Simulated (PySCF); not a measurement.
NMR parameters of Hf(C5H4Me)Cl3

Hf(C5H4Me)Cl3, C6H7Cl3Hf, point group C1.

Bonds: Hf1-C2, Hf1-C4, Hf1-C5, Hf1-C6, Hf1-C7, Hf1-Cl15, Hf1-Cl16, Hf1-Cl17, C2-C3, C2-C4, C2-C7, C4-C5, C5-C6, C6-C7. C3 carries H8, H9, H10; C4 carries H11; C5 carries H12; C6 carries H13; C7 carries H14.

GIAO calculations in PySCF on the PBE0-D3(BJ)/def2-SVP structure: isolated species, scalar relativity only through the core potential, equivalent atoms averaged; basis pcSseg-1 (def2-TZVP on Hf).

Task: Give the isotropic shieldings (ppm) with KT2, PBE0.

Result: 
```tsv
atoms	environment	KT2	PBE0
Cl15/Cl16/Cl17	chlorine bonded to Hf	544	580
C2	carbon bonded to 3 C, Hf	59.3	51.8
C4/C7	carbon bonded to 2 C, Hf, H	70.2	62.2
C5/C6	carbon bonded to 2 C, Hf, H	73.3	65.5
C3	carbon bonded to C, 3 H	165.5	167.5
H11/H14	hydrogen on a carbon bonded to 2 C, Hf	24.75	24.65
H12/H13	hydrogen on a carbon bonded to 2 C, Hf	24.83	24.75
H8/H9/H10	hydrogen on a carbon bonded to C	28.79	28.89
HOMO–LUMO gap (eV)	–	4.13	6.09
```

Task: And the chemical shifts, against references computed in the same way?

Result: 
```json
{"atoms": "Cl15/Cl16/Cl17", "nucleus, reference": "35Cl, HCl", "KT2": "398", "PBE0": "363"}
{"atoms": "C2", "nucleus, reference": "13C, TMS", "KT2": "123.9", "PBE0": "132.6"}
{"atoms": "C4/C7", "nucleus, reference": "13C, TMS", "KT2": "113.0", "PBE0": "122.2"}
{"atoms": "C5/C6", "nucleus, reference": "13C, TMS", "KT2": "110.0", "PBE0": "118.9"}
{"atoms": "C3", "nucleus, reference": "13C, TMS", "KT2": "17.8", "PBE0": "16.9"}
{"atoms": "H11/H14", "nucleus, reference": "1H, TMS", "KT2": "6.43", "PBE0": "6.62"}
{"atoms": "H12/H13", "nucleus, reference": "1H, TMS", "KT2": "6.35", "PBE0": "6.51"}
{"atoms": "H8/H9/H10", "nucleus, reference": "1H, TMS", "KT2": "2.38", "PBE0": "2.38"}
```

Task: Which part of the shielding of Cl15/Cl16/Cl17 depends on the functional?

Result: Diamagnetic: KT2 1152, PBE0 1150 ppm; paramagnetic: KT2 -607, PBE0 -569 ppm. The diamagnetic part, set mainly by inner electrons, hardly moves; the paramagnetic part goes with low-lying magnetically allowed excitations and carries the spread.

Hf is described by an effective core potential, so it has no shielding of its own here; spin–orbit effects on the atoms bonded to it, which can be large, are absent, and the values of these neighbours are rough. The averaged Cl atoms aren't alike in the static structure (σ from 519 to 557 ppm); the average presumes fast exchange among these sites.

Wall times with 17 atoms in the input: KT2/pcSseg-1 Hf:def2-TZVP NMR shielding, 2.1 min; PBE0/pcSseg-1 Hf:def2-TZVP NMR shielding, 2.2 min. They ran on one thread of Arm Neoverse N1. The times give a sense of scale, and aren't a controlled comparison. The hosts were shared with other jobs.
